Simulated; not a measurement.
Ionisation ladder of rutherfordium, from Rf VII to Rf X. Each ion is in the ground configuration listed by NIST, and IE = E(next ion) - E(this ion). All-electron calculation, Dirac Kohn-Sham, PBE, spin-unpolarised, spherical densities, finite nucleus; open shells fill j = l - 1/2 first; Fermi nuclear charge, rms radius 5.95 fm (estimated from 0.836 A^(1/3) + 0.57 fm). Program: a radial shooting solver on a logarithmic mesh with Libxc functionals.

| species | configuration | E (hartree) | IE, Delta-SCF (eV) | IE, NIST (eV) | kind | error (eV) |
|---|---|---|---|---|---|---|
| Rf VII | [Rn] 5f12 | -38704.8050 | 103.93 | 102 | theory | +1.9 |
| Rf VIII | [Rn] 5f11 | -38700.9856 | 125.51 | 119 | theory | +6.5 |
| Rf IX | [Rn] 5f10 | -38696.3731 | 148.00 | 146 | theory | +1.9 |
| Rf X | [Rn] 5f9 | -38690.9341 | 171.34 | 169 | theory | +2.3 |

Reference values: NIST Atomic Spectra Database (exp. = measured, semi-emp. = semi-empirical, theory = theoretical value adopted there). The ionisation energy per charge of the ion left behind rises most, in proportion, at Rf VIII ([Rn] 5f11), from 14.847 to 15.689 eV. Spin polarisation and multiplet splitting are left out, so open shells lie too high by an amount that depends on their filling.

Beside tabulated values, note that spin-unpolarised runs miss the spin-polarisation part of the exchange energy of open shells.

Run times: 5 timed runs behind this needed 0.19 to 3.7 s of wall time each (median 0.21 s), on one thread (processor not recorded).
